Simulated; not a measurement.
Reactions of CH₇ClO₃Si₂ (`O[SiH](O)C[SiH](O)Cl`).

Calculated with an electronic-structure code (gas phase, PBE0-D4/def2-TZVP geometries, no zero-point term in ΔE). CCSD(T)/CBS adds triple-zeta CCSD(T) − MP2 to the extrapolated MP2 energy (def2 sets, frozen cores). This one scheme is used for every species, atoms too. Functionals use def2-TZVPP. No spin–orbit coupling; open shells (•) take unrestricted orbitals. Spin–orbit coupling would lower the free atoms: a little for C, Cl, O, Si. For Ge outer-core shells are correlated without core-valence functions, so the limit isn't a true one: a few kJ/mol of doubt a bond, and 10 to 20 or more in all where bonds break to atoms. Scalar relativity is left out up to krypton. Each species was taken in one conformer, which may not be the lowest.

| reaction | B2PLYP (eV) | CCSD(T)/CBS(def2) (eV) |
| --- | --- | --- |
| `O[SiH](O)C[SiH](O)Cl` + `N[SiH](O)F` → `O[Si@H](F)N[Si@H](O)Cl` + `C[SiH](O)O` | -0.52 | -0.47 |
| `O[SiH](O)C[SiH](O)Cl` → `[CH2][SiH](O)O`• + `O[SiH]Cl`• | 4.21 | 4.51 |
| `O[SiH](O)C[SiH](O)Cl` → `C[SiH](O)O` + `O[Si]Cl` | 1.60 | 1.81 |
| `O[SiH](O)C[SiH](O)Cl` + H₂ → `O[SiH2]C[SiH](O)O` + HCl | 1.09 | 1.16 |
| `O[SiH](O)C[SiH](O)Cl` + `[NH2][GeH2][OH]` → `[OH][GeH2][NH][SiH](O)O` + `C[SiH](O)Cl` | -0.71 | -0.67 |
| `O[SiH](O)C[SiH](O)Cl` + H–F → `O[Si@H](Cl)C[Si@@H](O)F` + H₂O | -0.34 | -0.30 |
| `O[SiH](O)C[SiH](O)Cl` → C• + Cl• + 7 H• + 3 O• + 2 Si• | 55.12 | 56.21 |
| `O[SiH](O)C[SiH](O)Cl` → `O[SiH](O)CCl` + `O[SiH]` | 4.11 | 4.26 |
| `O[SiH](O)C[SiH](O)Cl` + H₂ → `O[SiH2]C[SiH](O)Cl` + H₂O | 1.08 | 1.07 |
| `O[SiH](O)C[SiH](O)Cl` + H–F → `O[SiH](O)C[SiH](O)F` + HCl | -0.52 | -0.44 |

Largest T1 diagnostic: 0.016, for `O[SiH]`.

Wall-clock times of runs on species here (2 to 14 atoms): PBE0-D4/def2-TZVPP single point (20 runs), 0.05 to 12 s each on 2 to 4 threads, plus one NVIDIA H100 GPU for 7 of the runs; PBE0-D4/def2-TZVP relaxation (20 runs), 0.15 s to 2.8 min each on 2 to 4 threads, plus one NVIDIA H100 GPU for 7 of the runs. They ran on various AMD EPYC and Arm Neoverse processors (where recorded). Some hosts and some GPUs were shared, and the program was a development build.
